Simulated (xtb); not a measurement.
C$_{4}$NiO$_{4}$, triplet, from a rough starting geometry (GFN-xTB shapes and energies of metal compounds can be far from the true ones) (the multiplicity is a formal guess); GFN2-xTB (xtb).

Input for xtb:
```
$ xtb mol.xyz --gfn 2 --uhf 2 --opt vtight --json

# file mol.xyz
9

Ni     0.02213442     0.02187485    -0.02049117
O      1.92663249     1.47651724    -1.53552431
C      1.14690549     0.87351122    -0.99441915
O      1.47136139    -1.37180225     2.20444846
C      0.88904492    -0.90023360     1.31668688
O     -1.48274579    -1.96472556    -1.67983318
C     -0.84292913    -1.17911376    -1.01749182
O     -1.92495070     1.83877634     1.19589249
C     -1.18902719     1.13765968     0.69511276
```

Problem. Write the output that xtb gives for this input, abridged.

Solution. 
```
   ID    Z sym.   atoms
    1   28 Ni     1
    2    8 O      2, 4, 6, 8
    3    6 C      3, 5, 7, 9

           -------------------------------------------------
          |                Calculation Setup                |
           -------------------------------------------------

           -------------------------------------------------
          |                 G F N 2 - x T B                 |
           -------------------------------------------------

          ...................................................
          :                      SETUP                      :
          :.................................................:
          :  # basis functions                  42          :
          :  # atomic orbitals                  41          :
          :  # shells                           19          :
          :  # electrons                        50          :
          :  max. iterations                   250          :
          :  Hamiltonian                  GFN2-xTB          :
          :  restarted?                      false          :
          :  GBSA solvation                  false          :
          :  PC potential                    false          :
          :  electronic temp.          300.0000000     K    :
          :  accuracy                    1.0000000          :
          :  -> integral cutoff          0.2500000E+02      :
          :  -> integral neglect         0.1000000E-07      :
          :  -> SCF convergence          0.1000000E-05 Eh   :
          :  -> wf. convergence          0.1000000E-03 e    :
          :  Broyden damping             0.4000000          :
          :  net charge                          0          :
          :  unpaired electrons                  2          :
          ...................................................

 iter      E             dE          RMSdq      gap      omega  full diag
   1    -29.4722779 -0.294723E+02  0.944E+00    0.07       0.0  T
   2    -29.2459562  0.226322E+00  0.723E+00    0.13       1.0  T
   3    -29.4116924 -0.165736E+00  0.515E+00    0.11       1.0  T
   4    -29.5431519 -0.131460E+00  0.374E+00    0.03       1.0  T
   5    -29.5767884 -0.336364E-01  0.329E+00    0.05       1.0  T
   6    -29.6088847 -0.320963E-01  0.252E+00    0.06       1.0  T
   7    -29.5823152  0.265695E-01  0.279E+00    0.05       1.0  T
   8    -29.5585844  0.237307E-01  0.288E+00    0.06       1.0  T
[...]
 * total energy  :   -29.4505002 Eh     change       -0.4520585E-05 Eh
 * total energy  :   -29.4505031 Eh     change       -0.2945565E-05 Eh
 * total energy  :   -29.4505070 Eh     change       -0.3901965E-05 Eh
 * total energy  :   -29.4505094 Eh     change       -0.2377244E-05 Eh
 * total energy  :   -29.4505120 Eh     change       -0.2554001E-05 Eh
 * total energy  :   -29.4505137 Eh     change       -0.1771626E-05 Eh
 * total energy  :   -29.4505150 Eh     change       -0.1288650E-05 Eh
 * total energy  :   -29.4505163 Eh     change       -0.1292893E-05 Eh
 * total energy  :   -29.4505174 Eh     change       -0.1139653E-05 Eh
 * total energy  :   -29.4505179 Eh     change       -0.4956998E-06 Eh
 * total energy  :   -29.4505182 Eh     change       -0.2223083E-06 Eh
 * total energy  :   -29.4505182 Eh     change       -0.5847380E-07 Eh
   *** GEOMETRY OPTIMIZATION CONVERGED AFTER 68 ITERATIONS ***
         :: total energy             -29.450518222238 Eh    ::
[...]
     6   8 O        0.856    -0.118    16.782     5.492
     7   6 C        1.749     0.261    25.252     8.127
     8   8 O        0.856    -0.105    16.596     5.462
     9   6 C        1.763     0.287    24.709     8.038

 Mol. C6AA /au·bohr⁶  :       2486.716585
 Mol. C8AA /au·bohr⁸  :      93780.143898
 Mol. α(0) /au        :         83.222666

Wiberg/Mayer (AO) data.
largest (>0.10) Wiberg bond orders for each atom

 ---------------------------------------------------------------------------
     #   Z sym  total        # sym  WBO       # sym  WBO       # sym  WBO
 ---------------------------------------------------------------------------
     1  28 Ni   4.331 --     3 C    1.004     9 C    1.004     7 C    0.911
                             5 C    0.910     8 O    0.138     2 O    0.138
                             6 O    0.113     4 O    0.113
     2   8 O    2.543 --     3 C    2.255     1 Ni   0.138
     3   6 C    3.659 --     2 O    2.255     1 Ni   1.004     7 C    0.129
     4   8 O    2.527 --     5 C    2.260     1 Ni   0.113
     5   6 C    3.544 --     4 O    2.260     1 Ni   0.910     9 C    0.130
     6   8 O    2.527 --     7 C    2.261     1 Ni   0.113
     7   6 C    3.544 --     6 O    2.261     1 Ni   0.911     3 C    0.129
     8   8 O    2.542 --     9 C    2.254     1 Ni   0.138
     9   6 C    3.659 --     8 O    2.254     1 Ni   1.004     5 C    0.130
 ---------------------------------------------------------------------------

Topologies differ in total number of bonds
Writing topology from bond orders to xtbtopo.mol

molecular dipole:
                 x           y           z       tot (Debye)
 q only:        0.004      -0.058       0.006
   full:       -0.018       0.259      -0.033       0.665
molecular quadrupole (traceless):
                xx          xy          yy          xz          yz          zz
 q only:        0.466      -0.110       1.299      -0.406      -0.409      -1.765
  q+dip:       -0.697      -0.134       0.556      -0.410      -0.069       0.141
   full:        3.826       0.188      -0.111      -0.664      -0.474      -3.715

optimized geometry written to: xtbopt.xyz

           -------------------------------------------------
          | TOTAL ENERGY              -29.450518222238 Eh   |
          | GRADIENT NORM               0.000157604914 Eh/α |
          | HOMO-LUMO GAP               0.504400421247 eV   |
           -------------------------------------------------
```
